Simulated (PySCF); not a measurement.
# At⁺: ionisation energy

At⁺ [Xe] 4f14 5d10 6s2 6p4 (3P) → At²⁺ [Xe] 4f14 5d10 6s2 6p3 (4S), as a difference of total energies. Calculation: PySCF 2.14, in cc-pVDZ-PP with ECP60MDF; a scalar-relativistic core potential. Correlated levels: valence: 5s2 5p6 5d10 frozen. The calculations carry no spin-orbit coupling.

| method | ionisation energy (eV) | difference from reference (eV) |
| --- | --- | --- |
| UHF | 16.622 | -1.258 |
| MN15 | 17.670 | -0.210 |
| M06-L | 17.623 | -0.257 |
| MP2 (valence) | 16.993 | -0.887 |
| SCS-MP2 (valence) | 17.001 | -0.879 |
| CCSD (valence) | 17.032 | -0.848 |
| CCSD(T) (valence) | 17.037 | -0.843 |

Reference: 17.88 ± 0.02 eV (semi-empirical (NIST evaluation); NIST Atomic Spectra Database, ionization energies).

Spin-orbit coupling is strong in these open shells (close to jj coupling). The scalar numbers leave it out and a first-order estimate fails, so it can dominate the gap to the real levels.

Errors of the correlated levels include the incompleteness of this basis and the frozen core.
